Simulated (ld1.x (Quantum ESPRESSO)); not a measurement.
## Scattering properties, PAW potential for P (Z = 15)

phosphorus (P), PAW, made with ld1.x (Quantum ESPRESSO) 7.5 (PBEsol, scalar-relativistic). Core [He], reference 2s2 2p6 3s2 3p2.75 (charge +0.25). Waves: 2s (bound): rcut 0.80, rcutus 1.00 bohr; 3s (bound): rcut 0.80, rcutus 1.00 bohr; 2p (bound): rcut 0.70, rcutus 0.80 bohr; 3p (bound): rcut 0.70, rcutus 0.80 bohr. Local part: all-electron potential smoothed inside 0.85 bohr (lloc = -1). Core correction: a·sin(br)/r model core, default radius (ld1.x builds one for every PAW set, though the input has nlcc=.false.). Augmentation charge: BESSEL, radius 0.70 bohr.

The phase is arctan(r·u′/u) with u = r·R(r), unwrapped; energies in Ry, scanned from -15 to 5 Ry. A pole is an energy at which the radial function vanishes at the test radius. The pseudo phase is shifted by a multiple of π to meet the all-electron one at the reference energy, and phase errors are pseudo minus all-electron; the curves can meet again beyond the range given. Levels narrower than the energy grid can be missing from the lists of poles.

Question: For each channel, where are the poles, and over which energies does the pseudopotential scatter like the atom?

Answer:

```json
{"channel": "s", "radius (bohr)": "1.10", "reference energy (Ry)": "-1.18", "poles, all-electron": "-12.18", "poles, pseudo": "-12.16, -6.33", "unbroken range about the reference energy with phases within 0.05 rad": "-5.5 to 2.2", "phase error 1 Ry above the reference energy (rad)": "-0.002"}
{"channel": "p", "radius (bohr)": "1.10", "reference energy (Ry)": "-0.55", "poles, all-electron": "-8.62", "poles, pseudo": "-8.62", "unbroken range about the reference energy with phases within 0.05 rad": "the whole range", "phase error 1 Ry above the reference energy (rad)": "+0.000"}
```

The ghost test of this file was not conclusive. Its overlap operator is not positive definite in a basis up to 400 Ry (lowest eigenvalue s -1.30), so the file is unfit for use: the generalised eigenproblem breaks down once the basis is large enough, and its test numbers describe a broken file.

Phases in the p channel:

```json
{"E (Ry)": "-15.00", "all-electron": "1.280", "pseudo": "1.280"}
{"E (Ry)": "-14.52", "all-electron": "1.270", "pseudo": "1.270"}
{"E (Ry)": "-14.04", "all-electron": "1.258", "pseudo": "1.258"}
{"E (Ry)": "-13.56", "all-electron": "1.244", "pseudo": "1.244"}
{"E (Ry)": "-13.08", "all-electron": "1.226", "pseudo": "1.226"}
{"E (Ry)": "-12.60", "all-electron": "1.204", "pseudo": "1.204"}
{"E (Ry)": "-12.12", "all-electron": "1.174", "pseudo": "1.174"}
{"E (Ry)": "-11.64", "all-electron": "1.131", "pseudo": "1.131"}
{"E (Ry)": "-11.16", "all-electron": "1.061", "pseudo": "1.061"}
{"E (Ry)": "-10.68", "all-electron": "0.927", "pseudo": "0.927"}
{"E (Ry)": "-10.20", "all-electron": "0.574", "pseudo": "0.574"}
{"E (Ry)": "-9.72", "all-electron": "-0.521", "pseudo": "-0.521"}
{"E (Ry)": "-9.24", "all-electron": "-1.298", "pseudo": "-1.297"}
{"E (Ry)": "-8.76", "all-electron": "-1.534", "pseudo": "-1.534"}
{"E (Ry)": "-8.28", "all-electron": "-1.638", "pseudo": "-1.638"}
{"E (Ry)": "-7.80", "all-electron": "-1.698", "pseudo": "-1.698"}
{"E (Ry)": "-7.32", "all-electron": "-1.739", "pseudo": "-1.739"}
{"E (Ry)": "-6.84", "all-electron": "-1.770", "pseudo": "-1.770"}
{"E (Ry)": "-6.36", "all-electron": "-1.796", "pseudo": "-1.796"}
{"E (Ry)": "-5.88", "all-electron": "-1.818", "pseudo": "-1.818"}
{"E (Ry)": "-5.40", "all-electron": "-1.839", "pseudo": "-1.839"}
{"E (Ry)": "-4.92", "all-electron": "-1.859", "pseudo": "-1.859"}
{"E (Ry)": "-4.44", "all-electron": "-1.878", "pseudo": "-1.878"}
{"E (Ry)": "-3.96", "all-electron": "-1.898", "pseudo": "-1.898"}
{"E (Ry)": "-3.48", "all-electron": "-1.919", "pseudo": "-1.919"}
{"E (Ry)": "-3.00", "all-electron": "-1.941", "pseudo": "-1.941"}
{"E (Ry)": "-2.52", "all-electron": "-1.965", "pseudo": "-1.965"}
{"E (Ry)": "-2.04", "all-electron": "-1.991", "pseudo": "-1.991"}
{"E (Ry)": "-1.56", "all-electron": "-2.019", "pseudo": "-2.019"}
{"E (Ry)": "-1.08", "all-electron": "-2.052", "pseudo": "-2.052"}
{"E (Ry)": "-0.60", "all-electron": "-2.088", "pseudo": "-2.088"}
{"E (Ry)": "-0.12", "all-electron": "-2.131", "pseudo": "-2.131"}
{"E (Ry)": "0.36", "all-electron": "-2.180", "pseudo": "-2.180"}
{"E (Ry)": "0.84", "all-electron": "-2.239", "pseudo": "-2.239"}
{"E (Ry)": "1.32", "all-electron": "-2.309", "pseudo": "-2.309"}
{"E (Ry)": "1.80", "all-electron": "-2.394", "pseudo": "-2.394"}
{"E (Ry)": "2.28", "all-electron": "-2.498", "pseudo": "-2.498"}
{"E (Ry)": "2.76", "all-electron": "-2.625", "pseudo": "-2.625"}
{"E (Ry)": "3.24", "all-electron": "-2.779", "pseudo": "-2.779"}
{"E (Ry)": "3.72", "all-electron": "-2.960", "pseudo": "-2.961"}
{"E (Ry)": "4.20", "all-electron": "-3.162", "pseudo": "-3.163"}
{"E (Ry)": "4.68", "all-electron": "-3.372", "pseudo": "-3.373"}
```

The calculation behind this took 1.4 s (wall time) on one thread (processor not recorded).
